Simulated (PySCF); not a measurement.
One of the candidates below gave these computed data.

All candidates are C7H12O.

- Rotational structure: rotational constants A, B, C: 3.009, 1.785, 1.500 GHz [PBE0-D3(BJ)/def2-SVP]
- Dipole: 2.81 D [CAM-B3LYP/def2-SVPD]
- UV, strongest line: among the 10 lowest singlet transitions: S7 at 8.13 eV (152 nm, f = 0.054) [TDDFT CAM-B3LYP/def2-SVPD]
- Polarisability: 81.8 au [CAM-B3LYP/def2-SVPD]
- 13C NMR: chemical shifts (computed TMS as zero) by class: 209.0 (1 C), 50.2 (1 C), 28.2 (1 C), 26.5 (2 C), 25.0 (2 C) ppm [GIAO PBE0/pcSseg-1]
- XPS: C1s 290.4 (×2), C1s 290.5, C1s 290.5 (×2), C1s 290.8, C1s 293.3, O1s 537.9 eV [ΔSCF SCAN, pcX-2 on the ionised atom, pcseg-1 elsewhere, spin-free X2C]
- Valence photoelectron: vertical ionisation energy: 9.71 eV [ΔSCF CAM-B3LYP/def2-SVPD]
- UV, first state: lowest singlet excitation: 4.29 eV (289 nm, f = 0.000) [TDDFT CAM-B3LYP/def2-SVPD]

The electronic properties come from PySCF, for the isolated species, density fitting. Levels stand in brackets. Geometry: PBE0-D3(BJ)/def2-SVP, one conformer, isolated molecule. NMR classes are plain means over equivalent atoms (diastereotopic ones count apart unless rotation or inversion swaps them), as if these changed places fast.

**Question.** Which candidate is it?
A. `O=CC1CCCCC1`
B. `CO[C@H]1C=CCCC1`
C. `C=C1CC[C@@]1(C)OC`
D. `CO[C@@H]1C[C@@H]2CC[C@@H]21`

**Answer.** A. It is `O=CC1CCCCC1`. Numbering: `[O:1]=[CH:2][CH:3]1[CH2:4][CH2:5][CH2:6][CH2:7][CH2:8]1`. Its formula, C7H12O, gives 2 degrees of unsaturation: 1 ring and 1 π bond in the structure found. 7 carbons fall into 5 classes; from least to most shielded: aldehyde carbon [C2] (209.0 ppm), sp3 carbon next to a carbonyl [C3] (50.2 ppm), ring CH2 carbon [C6] (28.2 ppm), ring CH2 carbon [C4/C8] (26.5 ppm, 2 C, up to 3.2 ppm apart in this geometry), ring CH2 carbon [C5/C7] (25.0 ppm, 2 C, up to 2.5 ppm apart in this geometry). The core levels belong to: C1s 290.4 eV, ring CH2 carbon [C5/C7]; C1s 290.5 eV, ring CH2 carbon [C6]; C1s 290.5 eV, ring CH2 carbon [C4/C8]; C1s 290.8 eV, sp3 carbon next to a carbonyl [C3]; C1s 293.3 eV, aldehyde carbon [C2]; O1s 537.9 eV, aldehyde oxygen [O1]. One atom of each topological class was ionised and stands for its class. The hole state at 293.3 eV has ⟨S²⟩ = 0.84 against 0.75, so that value is less sure. The first electron is taken from the HOMO, whose largest Löwdin shares are 0.54 on the aldehyde oxygen, 0.16 on the aldehyde carbon, 0.11 on the sp3 carbon next to a carbonyl and 0.09 on the formyl hydrogen. The optimised geometry has point group C1 and is an asymmetric top.

The others, at the same levels:
- `CO[C@@H]1C[C@@H]2CC[C@@H]21` fails: its computed lowest singlet excitation is 6.99 eV (177 nm, f = 0.019) (against 4.29 eV), rotational constant A is 3.993 GHz (against 3.009 GHz) and smallest rotational constant is 1.391 GHz (against 1.500 GHz).
- `C=C1CC[C@@]1(C)OC` fails: its computed core binding energies are C1s 289.9, C1s 290.1, C1s 290.2, C1s 290.4, C1s 290.5, C1s 291.7, C1s 291.8, O1s 537.9 eV, rotational constant A is 2.549 GHz (against 3.009 GHz) and smallest rotational constant is 1.699 GHz (against 1.500 GHz).
- `CO[C@H]1C=CCCC1` fails: it has 7 carbon classes against 5; its computed 13C shifts are 141.2 (1 C), 135.6 (1 C), 77.7 (1 C), 56.4 (1 C), 28.4 (1 C), 28.0 (1 C), 22.7 (1 C) ppm, rotational constant A is 4.334 GHz (against 3.009 GHz) and smallest rotational constant is 1.135 GHz (against 1.500 GHz).

Each candidate is one conformer, not necessarily the lowest. The conformers computed, where there is a choice (atom-mapped SMILES and torsion angles):
- `[CH3:1][O:2][C@@H:3]1[CH2:4][C@@H:5]2[CH2:6][CH2:7][C@H:8]12`: C1–O2–C3–C4 176°
- `[CH2:1]=[C:2]1[CH2:3][CH2:4][C@@:5]1([CH3:6])[O:7][CH3:8]`: C4–C5–O7–C8 162°

The conformers of `O=CC1CCCCC1` and `CO[C@H]1C=CCCC1` aren't listed.

Cost: 10 timed runs behind this (inputs of 20 atoms) took 25 s to 4.7 min of wall time each (median 2.1 min), on one thread (processor not recorded). Of these: PBE0/pcSseg-1 NMR shielding (2 runs), 25 to 37 s each; PBE0-D3(BJ)/def2-SVP geometry optimisation (4 runs), 58 s to 4.7 min each; TDDFT CAM-B3LYP/def2-SVPD (2 runs), 2.4 to 3.5 min each. Each time covers all that its run computed.
